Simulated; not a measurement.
Program: an electronic-structure code. Geometries: PBE0-D4/def2-TZVP. ΔE: electronic, gas phase. CCSD(T)/CBS is the MP2 limit (def2-TZVPP, def2-QZVPP) plus CCSD(T) − MP2 in def2-TZVPP, frozen cores. DFT in def2-TZVPP. For Ga outer-core shells are correlated without core-valence functions, which leaves a few kJ/mol of doubt a bond. Scalar relativity is left out up to krypton. One conformer a species, not always the lowest.

Reaction (redistribution): `FBC[CH2][GaH2]` + `BOCF` → `FBOCF` + `BC[CH2][GaH2]`

`FBC[CH2][GaH2]`:

Z-matrix (Å, degrees):
```
C
B 1 1.549
C 1 1.536 2 110.6
H 1 1.104 2 103.8 3 -116.8
H 1 1.095 2 113.3 3 129.3
F 2 1.318 1 124.8 3 -147.8
H 2 1.224 1 120.1 3 33.1
Ga 3 1.989 1 108.3 2 -41.8
H 3 1.093 1 110.5 2 78.1
H 3 1.094 1 111.2 2 -163.4
H 8 1.572 3 122.6 1 124.5
H 8 1.576 3 117.7 1 -57.6
```

`BOCF`:

Z-matrix (Å, degrees):
```
C
O 1 1.389
F 1 1.363 2 108.8
H 1 1.095 2 111.1 3 119.0
H 1 1.092 2 108.4 3 -117.3
B 2 1.350 1 121.3 3 -102.0
H 6 1.201 2 119.7 1 -2.8
H 6 1.193 2 116.8 1 178.0
```

`FBOCF`:

```xyz
8

F    -2.158    0.507   -1.251
B    -0.898    0.303   -0.925
O    -0.621    0.112    0.385
C     0.672   -0.170    0.798
F     0.836   -1.523    0.865
H    -0.050    0.311   -1.768
H     1.413    0.222    0.095
H     0.806    0.239    1.800
```

`BC[CH2][GaH2]`:

Z-matrix (Å, degrees):
```
C
C 1 1.531
B 1 1.539 2 114.9
H 1 1.114 2 109.2 3 108.1
H 1 1.096 2 114.6 3 -136.0
Ga 2 1.989 1 105.2 3 -35.5
H 2 1.093 1 112.2 3 -158.6
H 2 1.093 1 110.1 3 82.4
H 3 1.195 1 125.5 2 -159.8
H 3 1.221 1 118.3 2 24.9
H 6 1.573 2 123.0 1 119.8
H 6 1.578 2 117.7 1 -62.1
```

```
       level  ΔE (kJ/mol)
      B2PLYP          1.5
HF/CBS(def2)         -2.9
```

Problem. What does CCSD(T)/CBS give? (An estimate is asked.)

Solution. Computed: +0.1 kJ/mol. The listed levels differ from it by 1.4, -3.0 kJ/mol.

Largest T1 diagnostic among the species: 0.013.

At CCSD(T), def2-SVP lies +4.1 kJ/mol from the extrapolated value and def2-TZVPP +0.4 kJ/mol. Leaving LDA and LC-ωPBE aside and taking each functional with its dispersion term where it has one, the values, not all of them listed here, spread over 6.7 kJ/mol, from r2SCAN0-D4 to BLYP-D4. LDA lies −3.2 kJ/mol from PBE without D4.

CCSD(T)/CBS has its own doubt, a few kJ/mol and more with outer-core shells, so smaller differences from it don't rank the levels.

Wall-clock times of runs on species here (8 to 12 atoms): BLYP-D4/def2-TZVPP single point (4 runs), 1.1 to 3.4 s each; PBE0-D4/def2-TZVPP single point (4 runs), 1.6 to 4.8 s each; r2SCAN0-D4/def2-TZVPP single point (4 runs), 2.2 to 8 s each; MP2/def2-QZVPP single point (4 runs), 13 to 30 s each; PBE0-D4/def2-TZVP relaxation (4 runs), 27 to 67 s each; PBE0-D4/def2-TZVP vibrational analysis (4 runs), 76 s to 2.9 min each. They ran on 2 to 4 threads of various AMD EPYC, Arm Neoverse and Intel Xeon processors. The hosts were shared, so the times are rough. The program was a development build.
